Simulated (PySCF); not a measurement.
**Ions at one geometry of [AcF2]+**

PySCF 2.14.0, RKS PBE0, Ac Stuttgart RSC 1997 with ECP60, F def2-SVP; non-relativistic Hamiltonian with scalar-relativistic core potentials where named; density fitting; no spin-orbit coupling; singlets restricted, open shells unrestricted. The geometry is relaxed for charge +1, singlet, vacuum:

```xyz
3

Ac    0.0000    0.0000   -0.3056
F     1.7471    0.0000    0.8670
F    -1.7471    0.0000    0.8670
```

Energies count from the relaxed state; an electron taken off or put on is at rest in vacuum. Charges and spins are Mulliken's.

```
                     state  energy (eV)  spin squared  charge on Ac1 (e)  spin on Ac1 (e)  dipole about the centre of mass (D)
charge +1, singlet, vacuum         0.00          0.00               1.71             0.00                                 6.21
 charge 0, doublet, vacuum        -5.75          0.75               0.79             1.02                                 3.11
```

Problem. What does the state charge +2, doublet, vacuum give?

Solution. energy (eV) 17.90, spin squared 0.76, charge on Ac1 (e) 2.16, spin on Ac1 (e) 0.01, dipole about the centre of mass (D) 3.49.

With an electron taken off (doublet) the charges change, summed by element, by Ac +0.45 e, F +0.55 e. The vertical ionisation energy is 17.90 eV, against −ε(HOMO) = 15.36 eV of the relaxed state. The level lies 2.5 eV too high, as is usual for semilocal functionals and global hybrids, which keep a self-interaction error.

With an electron put on (doublet) the charges change, summed by element, by Ac -0.91 e, F -0.09 e. The vertical electron affinity is 5.75 eV, against −ε(LUMO) = 7.31 eV of the relaxed state.

Open shells may have lower solutions than those found.

Cost: 4 timed runs behind this (inputs of 3 atoms) needed 3.7 to 40 s of wall time each, on 2 threads of Arm Neoverse V1. The hosts were shared with other jobs, which can slow a run.
